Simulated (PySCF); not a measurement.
BiBr$_{2}$, doublet, geometry from GFN2-xTB of the parent state (such geometries of metal compounds can be far from the true shape) (a state made from the parent by changing its charge; the spin is typed, not shown lowest) (core potentials on Bi); DF-CAMB3LYP/def2-TZVP in PySCF.

Here is a job for PySCF.
```python
from pyscf import gto, scf, dft

mol = gto.Mole()
mol.atom = '''
    Bi    0.671282    0.356821    0.221934
    Br   -1.134302    0.941785   -1.434148
    Br   -0.457595   -1.787960    0.907847
'''
mol.basis = 'def2-tzvp'
mol.ecp = {'Bi': 'def2-tzvp'}
mol.charge = 0
mol.spin = 1
mol.verbose = 4
mol.build()

mf = dft.ROKS(mol)
mf.xc = 'camb3lyp'
mf = mf.density_fit(auxbasis='def2-universal-jkfit')
mf.kernel()
mf.analyze()
```

Question: What does PySCF print? Leave out banner, timings and long lists.

Answer: 
```
PySCF version 2.14.0

[INPUT] verbose = 4
[INPUT] num. atoms = 3
[INPUT] num. electrons = 93
[INPUT] charge = 0
[INPUT] spin (= nelec alpha-beta = 2S) = 1
[INPUT] symmetry False subgroup None
[INPUT] Mole.unit = angstrom
[INPUT] Symbol           X                Y                Z      unit          X                Y                Z       unit  Magmom
[...]
nuclear repulsion = 515.354665872126
number of shells = 48
number of NR pGTOs = 297
number of NR cGTOs = 146
basis = def2-tzvp
ecp = {'Bi': 'def2-tzvp'}

******** <class 'pyscf.df.df_jk.DFROKS'> ********
method = DFROKS
initial guess = minao
damping factor = 0
level_shift factor = 0
DIIS = <class 'pyscf.scf.diis.CDIIS'>
diis_start_cycle = 1
diis_space = 8
diis_damp = 0
SCF conv_tol = 1e-09
SCF conv_tol_grad = None
SCF max_cycles = 50
direct_scf = False
num. doubly occ = 46  num. singly occ = 1
XC library pyscf.dft.libxc version 7.1.2
    S. Lehtola, C. Steigemann, M. J. T. Oliveira, and M. A. L. Marques,  SoftwareX 7, 1–5 (2018)
XC functionals = camb3lyp
    T. Yanai, D. P. Tew, and N. C. Handy,  Chem. Phys. Lett. 393, 51 (2004)
radial grids:
    Treutler-Ahlrichs [JCP 102, 346 (1995); DOI:10.1063/1.469408] (M4) radial grids

becke partition: Becke, JCP 88, 2547 (1988); DOI:10.1063/1.454033
pruning grids: <function nwchem_prune>
grids dens level: 3
symmetrized grids: False
atomic radii adjust function: <function treutler_atomic_radii_adjust>
small_rho_cutoff = 0
Set gradient conv threshold to 3.16228e-05
tot grids = 64296
******** <class 'pyscf.df.df.DF'> ********
auxbasis = def2-universal-jkfit
Create RSH-DF object <pyscf.df.df.DF object> for omega=0.33
******** <class 'pyscf.df.df.DF'> ********
auxbasis = auxmol.basis = def2-universal-jkfit
init E= -5326.66239866058
[...]
cycle= 1 E= -5361.65198556127  delta_E=  -35  |g|=  2.6  |ddm|= 8.15

WARN: HOMO 0.0834752023881402 >= LUMO 0.0764478864127065

cycle= 2 E= -5361.33021698773  delta_E= 0.322  |g|= 3.03  |ddm|= 5.44
[...]
cycle= 3 E= -5363.24229212199  delta_E= -1.91  |g|= 0.21  |ddm|=    3
[...]
cycle= 4 E= -5363.25426454412  delta_E= -0.012  |g|= 0.0823  |ddm|= 0.376
[...]
cycle= 5 E= -5363.25509203432  delta_E= -0.000827  |g|= 0.0185  |ddm|= 0.0526
[...]
cycle= 6 E= -5363.25517161489  delta_E= -7.96e-05  |g|= 0.00652  |ddm|= 0.0166
[...]
cycle= 7 E= -5363.25518537187  delta_E= -1.38e-05  |g|= 0.000948  |ddm|= 0.00841
[...]
cycle= 8 E= -5363.25518588686  delta_E= -5.15e-07  |g|= 0.000232  |ddm|= 0.00188
[...]
cycle= 9 E= -5363.25518590837  delta_E= -2.15e-08  |g|= 8.09e-05  |ddm|= 0.000297
[...]
cycle= 10 E= -5363.25518591215  delta_E= -3.78e-09  |g|= 1.35e-05  |ddm|= 0.000164
[...]
cycle= 11 E= -5363.25518591232  delta_E= -1.71e-10  |g|= 6.26e-06  |ddm|= 3.47e-05
[...]
Extra cycle  E= -5363.25518591231  delta_E= 9.09e-12  |g|= 6.79e-06  |ddm|= 1.12e-05
converged SCF energy = -5363.25518591231
**** SCF Summaries ****
Total Energy =                       -5363.255185912308661
Nuclear Repulsion Energy =             515.354665872126247
One-electron Energy =                -8567.344033331228275
Two-electron Energy =                 2688.734181546793025
Two-electron Coulomb Energy =         2888.820341274223210
DFT Exchange-Correlation Energy =     -200.086159727430129
HOMO-LUMO gap [eV] =                     3.939960798693964
**** MO energy ****
                Roothaan           | alpha              | beta
[...]
Dipole moment(X, Y, Z, Debye):  2.83276,  1.50568,  0.93658
```
